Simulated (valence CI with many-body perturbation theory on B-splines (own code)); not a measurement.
Values are calculated unless marked as measured or tabulated.
**Hyperfine factors and g values of Hs44+**

Level of theory: relativistic CI+MBPT: four valence electrons over a frozen Dirac-Fock core [Kr] 4d10 4f14, radial functions for each j: 11 s, 11 p, 9 d, 7 f, 5 g, 2 h, 1 i, with the one-electron correlation potential Σ1, the two-electron term Σ2, the three-electron term Σ3, Breit, model QED; selected CI, second order for the rest (own B-spline code, finite nucleus).

The last digits are not significant, and no measured levels were compared; by estimate large intervals hold to a few tenths of a per cent, small ones and those within an open d or f shell to about a per cent. The list stops below the first excitations out of the core. The start configuration was taken from a lighter ion of the sequence.

A/g_I is the dipole constant over the nuclear g factor μ/I (μ in nuclear magnetons, uniformly magnetised nucleus), B/Q the quadrupole constant per barn. Both hold the static response of the core; the bare values leave it out. Large factors of s and p1/2 electrons are usually good to 5 to 10 %; those of open d and f shells near neutrality can be off by tens of per cent, and small factors of p3/2, d and f electrons come from cancelling terms and can be off by a factor of two or in sign, in half-filled shells by more. B is blank for J = 1/2, where it vanishes, and for nearly pure S terms. Energies count from the lowest level. Levels with J = 0 are left out.

Levels are named by their leading jj configuration (3d3/2^4 stands for four electrons in 3d with j = 3/2), which in mixed levels can hold well under half, so a name can repeat and another be missing.

| Level | E (cm⁻¹) | g | A/g_I (MHz) | A/g_I bare | B/Q (MHz/b) | B/Q bare |
| --- | --- | --- | --- | --- | --- | --- |
| (5s^2 5p1/2 5p3/2) J=1 | 1668100 | 1.497 | -370000 | -361000 | 84300 | 80700 |
| (5s^2 5p1/2 5p3/2) J=2 | 1694900 | 1.167 | 503000 | 484000 | 158000 | 151000 |
| (5s 5p1/2^2 5p3/2) J=2 | 2497600 | 1.520 | 1180000 | 1140000 | 161000 | 154000 |
| (5s 5p1/2^2 5p3/2) J=1 | 2587800 | 1.126 | -1030000 | -999000 | 97700 | 93700 |

Timing: the run behind this took 92 s on one thread of Intel Xeon Platinum 8488C (Sapphire Rapids). The host was shared with other jobs, which can slow a run.
